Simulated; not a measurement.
Relaxation of TiCpF3 (C₅H₅F₃Ti) with RKS r2SCAN-D4/def2-SVP.

```sh
$ dft run in.yaml --threads 4 --pin off --events-out ev --progress --plain --max-ram 4787MiB
```

```yaml
crystal:
  periodic: [false, false, false]
  atoms:
    - {symbol: Ti, position_ang: [-0.016350, 0.006030, -1.290780]}
    - {symbol: C, position_ang: [-1.192220, -0.091730, 0.692040]}
    - {symbol: C, position_ang: [-0.446230, 1.111210, 0.703160]}
    - {symbol: C, position_ang: [0.926080, 0.776190, 0.673390]}
    - {symbol: C, position_ang: [1.031000, -0.637660, 0.670610]}
    - {symbol: C, position_ang: [-0.276030, -1.172320, 0.690050]}
    - {symbol: H, position_ang: [-2.265610, -0.172840, 0.818740]}
    - {symbol: H, position_ang: [-0.854320, 2.108770, 0.817430]}
    - {symbol: H, position_ang: [1.752160, 1.470360, 0.775950]}
    - {symbol: H, position_ang: [1.950980, -1.202910, 0.765110]}
    - {symbol: H, position_ang: [-0.533720, -2.219800, 0.795430]}
    - {symbol: F, position_ang: [1.519240, -0.008420, -2.054090]}
    - {symbol: F, position_ang: [-0.782600, 1.354270, -2.024870]}
    - {symbol: F, position_ang: [-0.812390, -1.321160, -2.032170]}
basis:
  gaussian: {orbitals: def2-SVP}
hamiltonian: {xc: r2scan, dispersion: d4}
scf: {lower_state_search: "off"}
output: {orbitals: {seedname: orbitals}}
relax: {f_tol: 0.02, max_steps: 100}
```

Run time 29 s (4 threads of Arm Neoverse V2 on a shared host).

Positions (Å) and forces (eV/Å) at steps 1, 2, 3, 4, 6 of 6:

```xyz
14
step=1 energy=-36518.6975 eV
Ti   -0.016    0.006   -1.291   -0.042   -0.006   -0.244
C    -1.192   -0.092    0.692    0.036    0.022    0.800
C    -0.446    1.111    0.703    0.026   -0.016    0.695
C     0.926    0.776    0.673   -0.030    0.034    0.772
C     1.031   -0.638    0.671   -0.041   -0.064    0.746
C    -0.276   -1.172    0.690    0.065    0.008    0.710
H    -2.266   -0.173    0.819   -0.287   -0.022   -0.341
H    -0.854    2.109    0.817   -0.105    0.243   -0.354
H     1.752    1.470    0.776    0.211    0.177   -0.348
H     1.951   -1.203    0.765    0.229   -0.136   -0.354
H    -0.534   -2.220    0.795   -0.068   -0.256   -0.356
F     1.519   -0.008   -2.054    1.404   -0.011   -0.587
F    -0.783    1.354   -2.025   -0.687    1.205   -0.573
F    -0.812   -1.321   -2.032   -0.711   -1.178   -0.568
14
step=2 energy=-36518.9602 eV
Ti   -0.018    0.006   -1.277   -0.007   -0.006    0.592
C    -1.191   -0.092    0.799   -0.828   -0.071   -0.184
C    -0.446    1.113    0.800   -0.351    0.802   -0.233
C     0.927    0.777    0.776    0.675    0.518   -0.211
C     1.033   -0.639    0.771    0.755   -0.418   -0.227
C    -0.275   -1.175    0.788   -0.242   -0.842   -0.235
H    -2.294   -0.174    0.715    0.594    0.041    0.142
H    -0.866    2.136    0.694    0.254   -0.626    0.193
H     1.771    1.489    0.665   -0.465   -0.406    0.167
H     1.973   -1.218    0.648   -0.541    0.347    0.184
H    -0.541   -2.247    0.673    0.155    0.652    0.194
F     1.551   -0.009   -2.029    0.485   -0.003   -0.129
F    -0.797    1.380   -2.009   -0.238    0.415   -0.128
F    -0.828   -1.347   -2.014   -0.246   -0.404   -0.123
14
step=3 energy=-36519.0221 eV
Ti   -0.017    0.005   -1.298   -0.008    0.005    0.277
C    -1.195   -0.092    0.774   -0.091   -0.009   -0.110
C    -0.447    1.114    0.768   -0.058    0.129    0.109
C     0.931    0.778    0.751    0.089    0.058   -0.058
C     1.035   -0.640    0.744    0.116   -0.049   -0.007
C    -0.276   -1.176    0.758   -0.047   -0.135    0.075
H    -2.286   -0.174    0.728    0.120    0.009    0.027
H    -0.862    2.125    0.736    0.043   -0.098   -0.043
H     1.767    1.482    0.687   -0.089   -0.075    0.013
H     1.966   -1.211    0.679   -0.098    0.058   -0.004
H    -0.540   -2.236    0.713    0.030    0.105   -0.031
F     1.576   -0.007   -2.027    0.130   -0.002   -0.073
F    -0.810    1.399   -2.003   -0.067    0.119   -0.091
F    -0.843   -1.366   -2.009   -0.068   -0.115   -0.082
14
step=4 energy=-36519.0187 eV rejected
Ti   -0.020    0.007   -1.291   -0.004   -0.001   -0.174
C    -1.184   -0.091    0.775   -0.437   -0.018   -0.001
C    -0.450    1.124    0.776    0.166   -0.315   -0.005
C     0.925    0.775    0.753    0.155    0.266   -0.005
C     1.035   -0.641    0.746   -0.045   -0.150    0.011
C    -0.276   -1.183    0.764    0.153    0.212   -0.002
H    -2.272   -0.174    0.742   -0.012   -0.007   -0.010
H    -0.865    2.132    0.729    0.004   -0.030   -0.003
H     1.760    1.474    0.694    0.020   -0.006   -0.010
H     1.964   -1.208    0.678    0.011    0.021   -0.006
H    -0.540   -2.240    0.707   -0.013    0.027   -0.005
F     1.575   -0.008   -2.031   -0.056   -0.001    0.065
F    -0.809    1.399   -2.022    0.028   -0.044    0.075
F    -0.842   -1.366   -2.020    0.031    0.044    0.068
14
step=6 energy=-36519.0257 eV
Ti   -0.019    0.007   -1.291   -0.001    0.000    0.006
C    -1.194   -0.092    0.771    0.002    0.001   -0.001
C    -0.447    1.115    0.774    0.000   -0.002   -0.001
C     0.930    0.778    0.751   -0.001    0.003    0.000
C     1.036   -0.641    0.746   -0.001   -0.002    0.000
C    -0.275   -1.177    0.762    0.000    0.002    0.000
H    -2.282   -0.174    0.734    0.001    0.000   -0.003
H    -0.861    2.123    0.722   -0.001    0.000    0.004
H     1.764    1.480    0.689    0.001   -0.001   -0.002
H     1.963   -1.210    0.674    0.001    0.001   -0.001
H    -0.538   -2.234    0.701   -0.002    0.000    0.002
F     1.578   -0.008   -2.022    0.001    0.000   -0.001
F    -0.812    1.403   -2.005    0.000   -0.001   -0.003
F    -0.844   -1.369   -2.008   -0.001    0.001   -0.002
```

The relaxation made no stability test and no search for a lower SCF solution.
